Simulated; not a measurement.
Kr4+, configuration [Ar] 3d10 4s1 4p2 4f1 (not the ground configuration). Method: Dirac Kohn-Sham, Wu-Cohen GGA, spin-unpolarised, spherical densities, finite nucleus; open shells are shared between the two j in proportion to 2j + 1; Fermi nuclear charge, rms radius 4.1884 fm; computed with a radial shooting solver on a logarithmic mesh with Libxc functionals.

Unscreened Slater integrals over Kohn-Sham orbitals (eV). Large and small components are both included.

integral,value
"F0(4f7/2,4f7/2)",8.0155
"F2(4f7/2,4f7/2)",4.2272
"F4(4f7/2,4f7/2)",2.7567
"F6(4f7/2,4f7/2)",2.0168
"F0(4f7/2,4f5/2)",8.0163
"F2(4f7/2,4f5/2)",4.2274
"F4(4f7/2,4f5/2)",2.7568
"G2(4f7/2,4f5/2)",4.2269
"G4(4f7/2,4f5/2)",2.7565
"G6(4f7/2,4f5/2)",2.0166
"F0(4f7/2,4p3/2)",9.8719
"F2(4f7/2,4p3/2)",3.8696
"G2(4f7/2,4p3/2)",2.8374
"G4(4f7/2,4p3/2)",1.8892
"F0(4f7/2,4p1/2)",9.8923
"G4(4f7/2,4p1/2)",1.8432
"F0(4f5/2,4f5/2)",8.0171
"F2(4f5/2,4f5/2)",4.2276
"F4(4f5/2,4f5/2)",2.7569
"F0(4f5/2,4p3/2)",9.8738
"F2(4f5/2,4p3/2)",3.8711
"G2(4f5/2,4p3/2)",2.8386
"G4(4f5/2,4p3/2)",1.8899
"F0(4f5/2,4p1/2)",9.8942
"G2(4f5/2,4p1/2)",2.7724
"F0(4p3/2,4p3/2)",15.661
"F2(4p3/2,4p3/2)",8.3448
"F0(4p3/2,4p1/2)",15.775
"G2(4p3/2,4p1/2)",8.3961
"F0(4p1/2,4p1/2)",15.892

Timing: the run behind this needed 0.14 s of wall time on one thread (processor not recorded).
